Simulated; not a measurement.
Hg4+, configuration [Kr] 4d10 4f14 5s1 5p6 5d8 6s1 (not the ground configuration).

Method: Dirac Kohn-Sham, LDA (Slater exchange, Perdew-Wang correlation), spin-unpolarised, spherical densities, point nucleus; open shells fill j = l - 1/2 first; computed with a radial shooting solver on a logarithmic mesh with Libxc functionals.

Energy parts (eV):
| part | energy |
|---|---|
| total | -534501.37 |
| kinetic | 616738.75 |
| electron-nucleus | -1344566.81 |
| Hartree | 203138.29 |
| exchange-correlation | -9811.59 |

Orbitals (lengths in bohr, moments of r in powers of bohr):
| orbital | occ. | eigenvalue (eV) | <r^2> | small-component weight |
|---|---|---|---|---|
| 1s1/2 | 2 | -83043.98 | 0.0003810 | 9.26e-02 |
| 2s1/2 | 2 | -14757.34 | 0.005743 | 2.12e-02 |
| 2p1/2 | 2 | -14163.58 | 0.004056 | 2.13e-02 |
| 2p3/2 | 4 | -12217.49 | 0.005242 | 1.89e-02 |
| 3s1/2 | 2 | -3547.307 | 0.03729 | 7.11e-03 |
| 3p1/2 | 2 | -3279.710 | 0.03395 | 7.06e-03 |
| 3p3/2 | 4 | -2848.714 | 0.04035 | 6.35e-03 |
| 3d3/2 | 4 | -2404.924 | 0.03087 | 6.24e-03 |
| 3d5/2 | 6 | -2312.516 | 0.03261 | 6.05e-03 |
| 4s1/2 | 2 | -826.2045 | 0.1801 | 2.43e-03 |
| 4p1/2 | 2 | -711.5646 | 0.1833 | 2.33e-03 |
| 4p3/2 | 4 | -607.1939 | 0.2157 | 2.06e-03 |
| 4d3/2 | 4 | -419.6302 | 0.2263 | 1.86e-03 |
| 4d5/2 | 6 | -400.1596 | 0.2376 | 1.79e-03 |
| 4f5/2 | 6 | -158.3566 | 0.2741 | 1.42e-03 |
| 4f7/2 | 8 | -154.1364 | 0.2816 | 1.39e-03 |
| 5s1/2 | 1 | -175.7740 | 0.8889 | 6.46e-04 |
| 5p1/2 | 2 | -137.1369 | 1.022 | 5.65e-04 |
| 5p3/2 | 4 | -117.6773 | 1.218 | 4.83e-04 |
| 5d3/2 | 4 | -63.5990 | 1.880 | 3.18e-04 |
| 5d5/2 | 4 | -61.1786 | 1.988 | 3.02e-04 |
| 6s1/2 | 1 | -48.3653 | 4.707 | 1.39e-04 |

The highest occupied level is 6s1/2 at -48.365 eV. The density falls to 0.001 e/bohr^3 at r = 3.31 bohr. Summed over all electrons, <r^2> = 36.46 bohr^2, which gives a Langevin (diamagnetic) susceptibility term of -28.9 x 10^-6 cm^3/mol.

Cost: the calculation behind this needed 0.17 s of wall time on one thread (processor not recorded).
